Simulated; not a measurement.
Computed with an electronic-structure code on PBE0-D4/def2-TZVP structures; ΔE is electronic, products minus reactants. CCSD(T)/CBS adds triple-zeta CCSD(T) − MP2 to the extrapolated MP2 energy (def2 sets, frozen cores). This one scheme is used for every species. DFT in def2-TZVPP. B3LYP here is the variant with VWN-RPA as its local correlation; programs differ in this. Each species was taken in one conformer, which may not be the lowest.

Reaction (substitution at a C–C bond): `CCB(N)O` + NH₃ → `NCB(N)O` + CH₄

`CCB(N)O`:

```xyz
13

C     1.244   -1.116    0.718
C     0.296   -0.725   -0.414
B    -0.395    0.679   -0.218
N    -1.762    0.868   -0.507
O     0.397    1.713    0.229
H     1.751   -2.063    0.515
H     2.007   -0.350    0.869
H     0.707   -1.227    1.664
H    -0.455   -1.508   -0.564
H     0.863   -0.680   -1.354
H    -2.248    1.746   -0.438
H    -2.343    0.115   -0.827
H    -0.061    2.550    0.325
```

NH₃:

```xyz
4

N     0.065   -0.035   -0.272
H     0.870   -0.170    0.327
H    -0.291    0.895   -0.086
H    -0.645   -0.690    0.031
```

`NCB(N)O`:

```xyz
12

N    -0.777    1.570   -0.295
C    -0.195    0.563    0.602
B     0.180   -0.735   -0.240
N     1.056   -1.723    0.235
O    -0.409   -0.881   -1.464
H    -0.048    2.048   -0.811
H    -1.287    2.278    0.215
H    -0.971    0.267    1.317
H     0.642    0.938    1.209
H     1.528   -1.663    1.117
H     1.249   -2.562   -0.284
H    -0.969   -0.101   -1.601
```

CH₄:

Cartesian coordinates in Å:
```
C 0.000 0.000 0.000
H 0.767 0.691 0.349
H -0.982 0.372 0.289
H 0.163 -0.980 0.447
H 0.052 -0.082 -1.085
```

```csv
species,B3LYP-D4 energy (Eh)
`CCB(N)O`,-236.08705
NH₃,-56.58929
`NCB(N)O`,-252.13201
CH₄,-40.54051
```

Q: Work out ΔE.

A: ΔE = (-252.13201) + (-40.54051) − (-236.08705) − (-56.58929) = 0.00382 Eh = +10.0 kJ/mol. CCSD(T)/CBS gives +16.8 kJ/mol.

Largest T1 diagnostic among the species: 0.011.

Wall-clock times of runs on species here (4 to 13 atoms): PBE0-D4/def2-TZVPP single point (4 runs), 0.25 to 2.4 s each; B3LYP-D4/def2-TZVPP single point (4 runs), 0.4 to 3.6 s each; PBE0-D4/def2-TZVP vibrational analysis (3 runs), 1.7 to 97 s each; PBE0-D4/def2-TZVP relaxation (4 runs), 0.85 to 34 s each; CCSD(T)/def2-TZVPP single point (4 runs), 0.55 s to 2.4 min each. They ran on 2 to 4 threads of AMD EPYC 7R13 or Arm Neoverse V1 (where recorded). Some hosts were shared with other jobs. The program was a development build.
